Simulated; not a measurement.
Two members of one family (InF3 adduct), computed with an electronic-structure code in the gas phase; def2 core potentials for In, no spin–orbit coupling. Binding counts from free atoms in the multiplicity of their measured ground term, without zero-point energy. A dash marks a value that wasn't run or was left out as unsound. The structures are stationary points that may keep the symmetry of their start. Remarks come from the PBE and PBE0 runs and from stability tests at other levels; not every state was tested. HOMO above LUMO (over both spins in singlets and doublets, within one spin in higher multiplets; at PBE or PBE0), or a gap under 0.15 eV within one spin, warns that the state may not be the lowest or that an electron is smeared out.

First: In(OEt2)F3 (singlet, charge 0, PBE-D4/def2-SVP geometry).

Cartesian coordinates in Å:
```
In -0.7357 -1.6860 1.5912
O -0.0379 0.0032 0.2441
C 0.3001 -0.4744 -1.0922
C 1.5916 -1.2613 -1.0109
C -0.9321 1.1554 0.3004
C -0.1771 2.4544 0.0913
H 0.4048 0.4107 -1.7535
H -0.5496 -1.0955 -1.4517
H 2.4408 -0.6061 -0.7336
H 1.5281 -2.0714 -0.2523
H 1.8092 -1.7261 -1.9933
H -1.7437 1.0110 -0.4460
H -1.3788 1.1037 1.3141
H 0.2810 2.5218 -0.9158
H -0.8769 3.3075 0.1945
H 0.6217 2.5689 0.8503
F -1.9646 -2.3981 0.2084
F -1.4895 -0.4733 2.9645
F 0.9085 -2.7444 1.8904
```

| level | HOMO (eV) | LUMO (eV) | gap (eV) | vertical IE (eV) | vertical triplet (eV) | binding per atom (eV) |
| --- | --- | --- | --- | --- | --- | --- |
| PBE-D4/def2-SVP | -7.43 | -2.92 | 4.51 | – | – | 4.02 |
| PBE-D4/def2-TZVP | -7.59 | -3.19 | 4.40 | 10.36 | 4.82 | 3.98 |
| r2SCAN-D4/def2-TZVP | -7.94 | -2.95 | 4.99 | – | 5.19 | 3.91 |
| PBE0-D4/def2-SVP | -9.13 | -2.01 | 7.12 | – | – | 3.92 |
| PBE0-D4/def2-TZVP | -9.20 | -2.22 | 6.98 | 11.08 | 5.79 | 3.89 |

Remarks: gap within one spin near zero at PBE or PBE0 (+1 doublet), gap within one spin near zero at PBE or PBE0 (triplet).

Second: In(IMe)F3 (singlet, charge 0, PBE-D4/def2-SVP geometry).

```xyz
19

In    0.234    0.269    2.388
C     0.048    0.014    0.172
N     0.167    0.981   -0.774
C     0.461    2.381   -0.471
C    -0.041    0.444   -2.034
C    -0.303   -0.893   -1.856
N    -0.247   -1.130   -0.492
C    -0.479   -2.416    0.169
H     1.528    2.602   -0.670
H    -0.172    3.033   -1.103
H     0.225    2.562    0.600
H     0.001    1.051   -2.944
H    -0.534   -1.681   -2.581
H    -0.735   -2.216    1.232
H    -1.322   -2.933   -0.324
H     0.428   -3.049    0.106
F    -1.021   -1.188    2.987
F    -0.315    2.199    2.544
F     2.080   -0.031    3.052
```

**Question.** What does the change do? Estimate second minus first.

**Answer.** 
```tsv
level	Δ HOMO (eV)	Δ LUMO (eV)	Δ gap (eV)	Δ vertical IE (eV)	Δ vertical triplet (eV)	Δ binding per atom (eV)
PBE-D4/def2-SVP	0.63	0.97	0.33	–	–	0.43
PBE-D4/def2-TZVP	0.42	1.08	0.66	-0.72	-0.11	0.41
r2SCAN-D4/def2-TZVP	0.58	0.98	0.40	–	-0.59	0.34
PBE0-D4/def2-SVP	0.89	0.94	0.05	–	–	0.39
PBE0-D4/def2-TZVP	0.95	1.03	0.08	-0.97	-1.11	0.37
```

Remarks: gap within one spin near zero at PBE or PBE0 (+1 doublet), gap within one spin near zero at PBE or PBE0 (triplet).

Wall time of the runs with 19 atoms in the input: PBE-D4/def2-SVP single point (2 runs), 2.3 to 3.6 s each on 2 to 4 threads, plus one NVIDIA H100 GPU for one of the runs; PBE0-D4/def2-SVP single point (2 runs), 3.1 to 6.5 s each on 2 to 4 threads, plus one NVIDIA H100 GPU for one of the runs; PBE-D4/def2-TZVP single point (7 runs), 2.5 to 72 s each on 2 to 4 threads, plus one NVIDIA H100 GPU for 3 of the runs; r2SCAN-D4/def2-TZVP single point (4 runs), 2.4 to 94 s each on 2 to 4 threads, plus one NVIDIA H100 GPU for 2 of the runs; PBE0-D4/def2-TZVP single point (7 runs), 1.9 s to 3.8 min each on 2 to 4 threads, plus one NVIDIA H100 GPU for 3 of the runs; PBE-D4/def2-SVP relaxation (2 runs), 35 to 54 s each on 2 to 4 threads, plus one NVIDIA H100 GPU for one of the runs. They ran on 2 to 4 threads of AMD EPYC 7R13 or Arm Neoverse V2, plus one NVIDIA H100 GPU for 11 of the runs. Each time covers all that its run computed. The hosts and some GPUs were shared, and the program was a development build.
